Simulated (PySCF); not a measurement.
PySCF input file for Se(F)(OH) (FHOSe), SMILES O[Se]F, CAM-B3LYP/def2-TZVPD. Coordinates come from a B3LYP-D3(BJ)/def2-TZVP optimisation. The values are those of a single conformer.

```python
import numpy as np
from pyscf import gto, scf, dft, lo
from pyscf.data import radii
from pyscf.prop.polarizability import rks as pol

mol = gto.M(
    atom='''
    Se    0.08982324    0.00638847    0.39390437
    F    -0.01503817    1.33913530   -0.76748336
    O    -0.21803263   -1.35125475   -0.70996970
    H    -1.17438574   -1.45938791   -0.80564082
    ''',
    basis='def2-TZVPD',
    charge=0,
    spin=0,
    max_memory=1600,
    verbose=4,
)
mf = dft.RKS(mol, xc='cam-b3lyp').density_fit(auxbasis='def2-universal-jkfit')
mf.grids.level = 3
mf.conv_tol = 1e-10
mf.max_cycle = 100
mf.kernel()
mf.analyze()

# [left out here: the lines that compute and print the populations, bond orders and multipoles]
```

Program output:

```
PySCF version 2.14.0

[INPUT] verbose = 4
[INPUT] num. atoms = 4
[INPUT] num. electrons = 52
[INPUT] charge = 0
[INPUT] spin (= nelec alpha-beta = 2S) = 0
[INPUT] symmetry False subgroup None
[INPUT] Mole.unit = angstrom
[INPUT] Symbol           X                Y                Z      unit          X                Y                Z       unit  Magmom
[INPUT]  1 Se     0.089823240000   0.006388470000   0.393904370000 AA    0.169741323221   0.012072458655   0.744371378569 Bohr   0.0
[INPUT]  2 F     -0.015038170000   1.339135300000  -0.767483360000 AA   -0.028418022715   2.530598960737  -1.450333355561 Bohr   0.0
[INPUT]  3 O     -0.218032630000  -1.351254750000  -0.709969700000 AA   -0.412021956919  -2.553501402018  -1.341648289740 Bohr   0.0
[INPUT]  4 H     -1.174385740000  -1.459387910000  -0.805640820000 AA   -2.219267413195  -2.757843459401  -1.522440504570 Bohr   0.0

nuclear repulsion = 200.422945138226
number of shells = 52
number of NR pGTOs = 233
number of NR cGTOs = 146
basis = def2-TZVPD
ecp = {}


[settings echo left out]
init E= -2576.60301878707
  HOMO = -0.243319609209763  LUMO = -0.104760820662848  gap/eV = 3.77038
cycle= 1 E= -2577.23938598901  delta_E= -0.636  |g|= 0.865  |ddm|= 1.74
  HOMO = -0.300455676381708  LUMO = -0.0366739812007404  gap/eV = 7.17787
cycle= 2 E= -2577.09942313823  delta_E= 0.14  |g|= 1.29  |ddm|= 0.994
  HOMO = -0.309394826703112  LUMO = -0.0356664136291276  gap/eV = 7.44853
cycle= 3 E= -2577.35335499196  delta_E= -0.254  |g|= 0.086  |ddm|= 0.595
  HOMO = -0.306383138943445  LUMO = -0.0304775963539907  gap/eV = 7.50777
cycle= 4 E= -2577.35450334126  delta_E= -0.00115  |g|= 0.0234  |ddm|= 0.0586
  HOMO = -0.308254014643005  LUMO = -0.0308269944743231  gap/eV = 7.54917
cycle= 5 E= -2577.35457207701  delta_E= -6.87e-05  |g|= 0.0064  |ddm|= 0.0138
  HOMO = -0.308010991179962  LUMO = -0.0305186700893391  gap/eV = 7.55095
cycle= 6 E= -2577.35457707622  delta_E= -5e-06  |g|= 0.00368  |ddm|= 0.00528
  HOMO = -0.307934935096576  LUMO = -0.0304412125284627  gap/eV = 7.55099
cycle= 7 E= -2577.35457943146  delta_E= -2.36e-06  |g|= 0.000821  |ddm|= 0.00208
  HOMO = -0.307949997549855  LUMO = -0.0304716573865701  gap/eV = 7.55057
cycle= 8 E= -2577.35457963459  delta_E= -2.03e-07  |g|= 0.000145  |ddm|= 0.000922
  HOMO = -0.307960778296263  LUMO = -0.0304760656725837  gap/eV = 7.55074
cycle= 9 E= -2577.35457964897  delta_E= -1.44e-08  |g|= 3.42e-05  |ddm|= 0.000273
  HOMO = -0.307956401815183  LUMO = -0.0304729733729516  gap/eV = 7.55071
cycle= 10 E= -2577.3545796501  delta_E= -1.12e-09  |g|= 8.61e-06  |ddm|= 8.3e-05
  HOMO = -0.307956681976478  LUMO = -0.0304733939378786  gap/eV = 7.55070
cycle= 11 E= -2577.35457965015  delta_E= -5.05e-11  |g|= 2.96e-06  |ddm|= 1.63e-05
  HOMO = -0.307956390790203  LUMO = -0.0304731695945217  gap/eV = 7.55070
Extra cycle  E= -2577.35457965014  delta_E= 8.64e-12  |g|= 1.98e-06  |ddm|= 5.16e-06
converged SCF energy = -2577.35457965014
**** SCF Summaries ****
Total Energy =                       -2577.354579650139840
Nuclear Repulsion Energy =             200.422945138225828
One-electron Energy =                -3984.968762490284007
Two-electron Energy =                 1207.191237701918226
Two-electron Coulomb Energy =         1313.837515344622034
DFT Exchange-Correlation Energy =     -106.646277642703765
HOMO-LUMO gap [eV] =                     7.550703046028723
**** MO energy ****
MO #1   energy= -454.052661303705  occ= 2
MO #2   energy= -58.2270806670951  occ= 2
MO #3   energy= -52.2836220398109  occ= 2
MO #4   energy= -52.2821119251624  occ= 2
MO #5   energy= -52.2768095401417  occ= 2
MO #6   energy= -24.7587586043257  occ= 2
MO #7   energy= -19.2642015494062  occ= 2
MO #8   energy= -7.97512664248366  occ= 2
MO #9   energy= -5.9256098947857   occ= 2
MO #10  energy= -5.92064390618776  occ= 2
MO #11  energy= -5.90359912573792  occ= 2
MO #12  energy= -2.28242762475362  occ= 2
MO #13  energy= -2.28118009810826  occ= 2
MO #14  energy= -2.26728324316153  occ= 2
MO #15  energy= -2.2634046607212   occ= 2
MO #16  energy= -2.26022721725085  occ= 2
MO #17  energy= -1.2652955820047   occ= 2
MO #18  energy= -1.1347657519462   occ= 2
MO #19  energy= -0.78776994102126  occ= 2
MO #20  energy= -0.60836408223274  occ= 2
MO #21  energy= -0.542172373349217 occ= 2
MO #22  energy= -0.526822770024485 occ= 2
MO #23  energy= -0.506662435045079 occ= 2
MO #24  energy= -0.457954624833561 occ= 2
MO #25  energy= -0.434927558191564 occ= 2
MO #26  energy= -0.307956390790203 occ= 2
MO #27  energy= -0.0304731695945217 occ= 0
MO #28  energy= -0.0128578593666581 occ= 0
MO #29  energy= 0.0267229095323938 occ= 0
MO #30  energy= 0.0462123856276702 occ= 0
MO #31  energy= 0.058358714601839  occ= 0
MO #32  energy= 0.0618818917560925 occ= 0
MO #33  energy= 0.0937131795522412 occ= 0
MO #34  energy= 0.105352855569238  occ= 0
MO #35  energy= 0.122704803137963  occ= 0
MO #36  energy= 0.126108610031951  occ= 0
MO #37  energy= 0.144494119607641  occ= 0
[...]
MO #103 energy= 2.49723082128629   occ= 0
MO #104 energy= 2.58326466596672   occ= 0
MO #105 energy= 2.82277698455021   occ= 0
MO #106 energy= 2.8494636607464    occ= 0
MO #107 energy= 2.9275414715142    occ= 0
MO #108 energy= 3.09926597360975   occ= 0
MO #109 energy= 3.35794816954656   occ= 0
MO #110 energy= 3.38863549250361   occ= 0
MO #111 energy= 3.4521623942305    occ= 0
MO #112 energy= 3.63767261386079   occ= 0
MO #113 energy= 3.65291054627669   occ= 0
MO #114 energy= 3.67744998334914   occ= 0
MO #115 energy= 3.70388062767788   occ= 0
MO #116 energy= 3.80725142559762   occ= 0
MO #117 energy= 3.9195083881267    occ= 0
MO #118 energy= 4.1023697918763    occ= 0
MO #119 energy= 4.42155611990061   occ= 0
MO #120 energy= 5.15275584414652   occ= 0
MO #121 energy= 5.24137204901993   occ= 0
MO #122 energy= 5.33989096768538   occ= 0
MO #123 energy= 5.39229811544606   occ= 0
MO #124 energy= 5.45414670413233   occ= 0
MO #125 energy= 5.50765836105996   occ= 0
MO #126 energy= 6.22071720214485   occ= 0
MO #127 energy= 6.48398593224558   occ= 0
MO #128 energy= 6.51967632538045   occ= 0
MO #129 energy= 6.56286213947375   occ= 0
MO #130 energy= 6.5826946807108    occ= 0
MO #131 energy= 6.93435993544711   occ= 0
MO #132 energy= 6.94278208466584   occ= 0
MO #133 energy= 6.9445465458564    occ= 0
MO #134 energy= 6.94805243529334   occ= 0
MO #135 energy= 6.97268580203823   occ= 0
MO #136 energy= 7.04473056367726   occ= 0
MO #137 energy= 7.07589520494545   occ= 0
MO #138 energy= 7.15468521476932   occ= 0
MO #139 energy= 7.31580504736876   occ= 0
MO #140 energy= 8.51728713021549   occ= 0
MO #141 energy= 8.530378969227     occ= 0
MO #142 energy= 8.59859980692161   occ= 0
MO #143 energy= 8.62642597549423   occ= 0
MO #144 energy= 9.03224448427647   occ= 0
MO #145 energy= 43.6711850605971   occ= 0
MO #146 energy= 57.0078567002001   occ= 0
 ** Mulliken pop on meta-lowdin orthogonal AOs  **
 ** Mulliken pop  **
pop of  0 Se 1s           1.99997
pop of  0 Se 2s           1.99962
pop of  0 Se 3s           1.99870
pop of  0 Se 4s           1.82870
pop of  0 Se 5s           0.00695
pop of  0 Se 6s           0.00104
pop of  0 Se 7s           0.00091
pop of  0 Se 2px          1.99999
pop of  0 Se 2py          1.99998
pop of  0 Se 2pz          1.99998
pop of  0 Se 3px          1.99984
pop of  0 Se 3py          1.99969
pop of  0 Se 3pz          1.99973
pop of  0 Se 4px          1.94247
pop of  0 Se 4py          0.54915
pop of  0 Se 4pz          0.84656
pop of  0 Se 5px          0.00391
pop of  0 Se 5py          0.01089
pop of  0 Se 5pz          0.00715
pop of  0 Se 6px          0.00013
pop of  0 Se 6py          0.00286
pop of  0 Se 6pz          0.00103
pop of  0 Se 7px          0.00017
pop of  0 Se 7py          0.00007
pop of  0 Se 7pz          0.00008
pop of  0 Se 3dxy         1.99991
pop of  0 Se 3dyz         1.99985
pop of  0 Se 3dz^2        1.99990
pop of  0 Se 3dxz         1.99991
pop of  0 Se 3dx2-y2      1.99989
pop of  0 Se 4dxy         0.00588
pop of  0 Se 4dyz         0.00894
pop of  0 Se 4dz^2        0.00919
pop of  0 Se 4dxz         0.00603
pop of  0 Se 4dx2-y2      0.00918
pop of  0 Se 5dxy         0.00051
pop of  0 Se 5dyz         0.00096
pop of  0 Se 5dz^2        0.00014
pop of  0 Se 5dxz         0.00084
pop of  0 Se 5dx2-y2      0.00028
pop of  0 Se 6dxy         0.00025
pop of  0 Se 6dyz         0.00046
pop of  0 Se 6dz^2        0.00005
pop of  0 Se 6dxz         0.00036
pop of  0 Se 6dx2-y2      0.00007
pop of  0 Se 7dxy         0.00010
pop of  0 Se 7dyz         0.00027
pop of  0 Se 7dz^2        0.00001
pop of  0 Se 7dxz         0.00009
pop of  0 Se 7dx2-y2      0.00005
pop of  0 Se 4f-3         0.00079
pop of  0 Se 4f-2         0.00099
pop of  0 Se 4f-1         0.00159
pop of  0 Se 4f+0         0.00058
pop of  0 Se 4f+1         0.00030
pop of  0 Se 4f+2         0.00125
pop of  0 Se 4f+3         0.00072
pop of  1 F 1s            1.99996
pop of  1 F 2s            1.91497
pop of  1 F 3s            0.00337
pop of  1 F 4s            0.00149
pop of  1 F 5s            0.00109
pop of  1 F 6s            0.00055
pop of  1 F 2px           1.98267
pop of  1 F 2py           1.74787
pop of  1 F 2pz           1.79426
pop of  1 F 3px           0.00436
pop of  1 F 3py           0.00214
pop of  1 F 3pz           0.00193
pop of  1 F 4px           0.00053
pop of  1 F 4py           0.00095
pop of  1 F 4pz           0.00087
pop of  1 F 5px           0.00112
pop of  1 F 5py           0.00054
pop of  1 F 5pz           0.00083
pop of  1 F 3dxy          0.00093
pop of  1 F 3dyz          0.00308
pop of  1 F 3dz^2         0.00148
pop of  1 F 3dxz          0.00075
pop of  1 F 3dx2-y2       0.00149
pop of  1 F 4dxy          0.00028
pop of  1 F 4dyz          0.00103
pop of  1 F 4dz^2         0.00062
pop of  1 F 4dxz          0.00025
pop of  1 F 4dx2-y2       0.00061
pop of  1 F 5dxy          0.00006
pop of  1 F 5dyz          0.00019
pop of  1 F 5dz^2         0.00023
pop of  1 F 5dxz          0.00009
pop of  1 F 5dx2-y2       0.00032
pop of  1 F 4f-3          0.00003
pop of  1 F 4f-2          0.00003
pop of  1 F 4f-1          0.00007
pop of  1 F 4f+0          0.00003
pop of  1 F 4f+1          0.00001
pop of  1 F 4f+2          0.00008
pop of  1 F 4f+3          0.00002
pop of  2 O 1s            1.99995
pop of  2 O 2s            1.70556
pop of  2 O 3s            0.00421
pop of  2 O 4s            0.00195
pop of  2 O 5s            0.00089
pop of  2 O 6s            0.00018
pop of  2 O 2px           1.52899
pop of  2 O 2py           1.63177
pop of  2 O 2pz           1.72287
pop of  2 O 3px           0.00407
pop of  2 O 3py           0.00368
pop of  2 O 3pz           0.00317
pop of  2 O 4px           0.00085
pop of  2 O 4py           0.00093
pop of  2 O 4pz           0.00085
pop of  2 O 5px           0.00048
pop of  2 O 5py           0.00072
pop of  2 O 5pz           0.00096
pop of  2 O 3dxy          0.00187
pop of  2 O 3dyz          0.00384
pop of  2 O 3dz^2         0.00324
pop of  2 O 3dxz          0.00183
pop of  2 O 3dx2-y2       0.00488
pop of  2 O 4dxy          0.00039
pop of  2 O 4dyz          0.00075
pop of  2 O 4dz^2         0.00061
pop of  2 O 4dxz          0.00053
pop of  2 O 4dx2-y2       0.00034
pop of  2 O 5dxy          0.00013
pop of  2 O 5dyz          0.00013
pop of  2 O 5dz^2         0.00027
pop of  2 O 5dxz          0.00030
pop of  2 O 5dx2-y2       0.00036
pop of  2 O 4f-3          0.00007
pop of  2 O 4f-2          0.00009
pop of  2 O 4f-1          0.00015
pop of  2 O 4f+0          0.00008
pop of  2 O 4f+1          0.00019
pop of  2 O 4f+2          0.00019
pop of  2 O 4f+3          0.00027
pop of  3 H 1s            0.62581
pop of  3 H 2s            0.00793
pop of  3 H 3s            0.00586
pop of  3 H 2px           0.00142
pop of  3 H 2py           0.00201
pop of  3 H 2pz           0.00205
pop of  3 H 3px           0.00063
pop of  3 H 3py           0.00114
pop of  3 H 3pz           0.00047
 [note: PySCF takes these on meta-Lowdin orbitals]
 ** Mulliken atomic charges  **
charge of    0Se =      0.75107
charge of    1F =     -0.47118
charge of    2O =     -0.63257
charge of    3H =      0.35267
Dipole moment(X, Y, Z, Debye): -1.28042, -1.13718,  1.33658
Mulliken charges [ 0.5264 -0.3532 -0.5257  0.3525] spin [0. 0. 0. 0.]
lowdin charges [ 1.0404 -0.5481 -0.5065  0.0143] spin [0. 0. 0. 0.]
meta_lowdin charges [ 0.7511 -0.4712 -0.6326  0.3527] spin [0. 0. 0. 0.]
IAO charges [ 0.7881 -0.4925 -0.6732  0.3777] spin [0. 0. 0. 0.]
bond order Se1-F2: Mayer 0.814, Wiberg (Lowdin) 1.992
bond order Se1-O3: Mayer 1.081, Wiberg (Lowdin) 2.141
bond order F2-O3: Mayer 0.010, Wiberg (Lowdin) 0.314
bond order Se1-H4: Mayer -0.007, Wiberg (Lowdin) 0.206
bond order O3-H4: Mayer 0.882, Wiberg (Lowdin) 1.273
dipole / D [-1.2804 -1.1372  1.3366] traceless quadrupole (Buckingham) / D A [[ 1.9467  4.2636  3.0849]
 [ 4.2636 -2.0907  1.7603]
 [ 3.0849  1.7603  0.144 ]]
ESP charges [ 0.2634 -0.2065 -0.4288  0.3719]
Isotropic polarizability 34.0306099791
Polarizability anisotropy 5.4845630635
 [note: both in bohr^3. This anisotropy is taken from the diagonal elements alone (31.49, 37.58, 33.02) and depends on the orientation; the rotation-invariant one also counts the off-diagonal elements (xy 1.66, xz 0.96, yz 1.40) and is larger]
```

The calculation finished and met its thresholds.
